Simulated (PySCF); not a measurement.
Lowest triplet excitation (TDA) (eV) of eight silicon and germanium compounds: TDA-PBE beside TDA-LC-ωPBE, computed with PySCF for isolated molecules in the bases named; differences from unrounded values. The eight are the first of their class met in an unordered collection, after screening for sound electronic states; none was chosen by its value. Each molecule has one DFT geometry for both levels.

```csv
molecule,basis,TDA-LC-ωPBE,TDA-PBE,difference
"Ge(OH)2(SH)2 (GeH4O2S2), SMILES [Ge]([OH])([SH])([SH])[OH]",def2-SVPD,5.51,4.50,-1.01
"C3H6F2Si, SMILES C=CC[SiH](F)F",def2-SVPD,4.09,4.27,0.19
"FH5OSi3, SMILES F[SiH]1[SiH2]O[SiH2]1",def2-SVPD,4.24,3.88,-0.36
"C₃H₆FNSi, SMILES FC1=CCN1[SiH3]",def2-SVPD,4.08,4.18,0.10
"C2H6F2Si, SMILES C[Si@H](F)CF",def2-SVPD,7.43,6.46,-0.97
"SiHBr3, SMILES Br[SiH](Br)Br",def2-SVPD,5.99,4.86,-1.13
"Cl2FH3Si2, SMILES F[SiH2][SiH](Cl)Cl",def2-SVPD,5.49,4.79,-0.70
"C₂H₆F₂Si, SMILES C[C@@H](F)[SiH2]F",def2-SVPD,7.22,6.00,-1.22
```

TDA-PBE lies below TDA-LC-ωPBE in 6 and above it in 2 of the eight; the mean signed difference is -0.64 and the largest -1.22 eV.
